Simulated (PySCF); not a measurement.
## ²⁹Si chemical shifts

All values are calculated (PySCF 2.14): σ from GIAO-PBE0/pcSseg-1, GFN2-xTB geometry. Isolated molecule, a single conformation, one averaged value for each set of equivalent atoms, non-relativistic.

Shieldings were converted by a linear fit to measured shifts: ²⁹Si: δ = 279.94 − 0.822σ (rms 8.9 ppm, 72 shifts, 25.8 ppm with the 6 outliers that the fit left out vs TMS, solution or neat liquid). A few per cent of atoms miss by over 2 rms, more outside the fitted compound classes.

(1) Give the ²⁹Si shifts of `CC1=CO[SiH2][Si@H]1[SiH3]`, `O[Si@@H](S)S[SiH]1CC1`.

(2) Order these by ²⁹Si shift, lowest first.
A. C[SiH2]SC
B. F[SiH3]
C. C=CCC1=C(F)C(=O)[SiH2]C1
D. C=NC(=C)O[SiH2]O

Answers

(1) 
```json
{"compound": "[CH3:1][C:2]1=[CH:3][O:4][SiH2:5][Si@H:6]1[SiH3:7]", "environment": "Si5: silicon bonded to O, Si, 2 H, in a 5-membered ring", "δ (ppm)": "-15.3"}
{"compound": "[CH3:1][C:2]1=[CH:3][O:4][SiH2:5][Si@H:6]1[SiH3:7]", "environment": "Si6: silicon bonded to C, 2 Si, H, in a 5-membered ring", "δ (ppm)": "-75.3"}
{"compound": "[CH3:1][C:2]1=[CH:3][O:4][SiH2:5][Si@H:6]1[SiH3:7]", "environment": "Si7: silicon bonded to Si, 3 H", "δ (ppm)": "-103.3"}
{"compound": "[OH:1][Si@@H:2]([SH:3])[S:4][SiH:5]1[CH2:6][CH2:7]1", "environment": "Si2: silicon bonded to O, 2 S, H", "δ (ppm)": "-4.0"}
{"compound": "[OH:1][Si@@H:2]([SH:3])[S:4][SiH:5]1[CH2:6][CH2:7]1", "environment": "Si5: silicon bonded to 2 C, S, H, in a 3-membered ring", "δ (ppm)": "-81.2"}
```

(2) C (-69.0 ppm, silicon bonded to 2 C, 2 H, in a 5-membered ring), D (-35.2 ppm, silicon bonded to 2 O, 2 H), A (-24.0 ppm, silicon bonded to C, S, 2 H), B (-15.4 ppm, silicon bonded to F, 3 H).

Cost: 6 timed runs behind this (PBE0/pcSseg-1 NMR shielding; inputs of 5 to 19 atoms) needed 3.3 s to 1.7 min of wall time each (median 25 s), on one thread of various AMD EPYC, Arm Neoverse and Intel Xeon processors (where recorded). Some hosts were shared with other jobs.
